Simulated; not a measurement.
Values are calculated unless marked as measured or tabulated.
Correlation energies from several functionals, in hartree. Species: Re2+ [Xe] 4f14 5d5; Lu+ [Xe] 4f14 6s2; Rn [Rn]; Tl3+ [Xe] 4f14 5d10; Sr2+ [Kr]. Code: a radial shooting solver on a logarithmic mesh with Libxc functionals. Model: non-relativistic Kohn-Sham, LDA (Slater exchange, Perdew-Wang correlation), spin-polarised, spherical densities, point nucleus. Every spin shell is full or empty, so the densities are truly spherical. Functionals are evaluated on that one density, not self-consistently.

| functional | Re2+ | Lu+ | Rn | Tl3+ | Sr2+ |
|---|---|---|---|---|---|
| PW92 | -7.5881 | -7.1835 | -8.9914 | -8.3068 | -3.3790 |
| PZ | -7.5875 | -7.1877 | -9.0017 | -8.3136 | -3.3771 |
| Chachiyo | -7.5001 | -7.1019 | -8.8946 | -8.2180 | -3.3318 |
| PBE | -4.4335 | -4.1648 | -5.3221 | -4.8926 | -1.8145 |
| PBEsol | -4.9685 | -4.6782 | -5.9519 | -5.4693 | -2.0716 |
| P86 | -4.9778 | -4.6957 | -5.9812 | -5.4869 | -2.0639 |
| AM05 | -7.1465 | -6.7482 | -8.4808 | -7.8348 | -3.1266 |
| OP (B88) | -3.8548 | -3.6786 | -4.5792 | -4.2395 | -1.7388 |

Timing: 5 timed runs behind this needed 0.17 to 0.28 s of wall time each (median 0.27 s), on one thread (processor not recorded).
